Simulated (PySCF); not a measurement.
**Computed properties of C₄H₅, SMILES C=[C]C=C**

C4H5, SMILES C=C[C]=C (connectivity only; charge and spin as stated), charge +1, multiplicity 1. The structure is a stationary point at PBE0-D3(BJ)/def2-SVP. The multiplicity is an assumed one; other spin states were not compared. The isomer is the one that the SMILES or the coordinates give; other isomers of the formula were not compared. Other conformers were not sampled. All values are computed for the isolated molecule unless a solvent is named; none is compared with measurement here.

**Structure.** The optimised structure has Cs symmetry. All 21 harmonic modes at PBE0-D3(BJ)/def2-SVP (PySCF) are real, so it is a minimum. With heavy atoms numbered as in [CH2:1]=[C:2][CH:3]=[CH2:4], the shortest bond between them is C1–C2 at 1.281 Å and the longest C2–C3 at 1.373 Å.

**Vibrations.** The strongest infrared lines (harmonic, unscaled, degenerate partners summed) lie at 1999 cm⁻¹ (381 km/mol, C 97 %), 3106 cm⁻¹ (249 km/mol, H 94 %), 1600 cm⁻¹ (121 km/mol, C 74 %, H 26 %). The softest mode is at 213 cm⁻¹ and the zero-point energy is 44.8 kcal/mol.

**Electronic structure.** CAM-B3LYP/def2-TZVPD (PySCF) places the frontier levels at -15.91 and -8.31 eV, a gap of 7.60 eV and a mean polarisability of 47.1 bohr³.

**Excitations.** TDDFT-M06-2X/def2-SVPD (PySCF) has S1 at 2.97 eV (418 nm, f = 0.000, dark); the most intense of the 10 singlets computed lies at 5.49 eV (f = 0.42). T1 (TDA) is at 2.74 eV.

**NMR.** GIAO shifts at PBE0/pcSseg-1 (PySCF) (non-relativistic, atoms alike by connectivity averaged): ¹³C from 82.9 to 283.5 ppm against TMS; ¹H from 7.9 to 10.1 ppm against TMS.
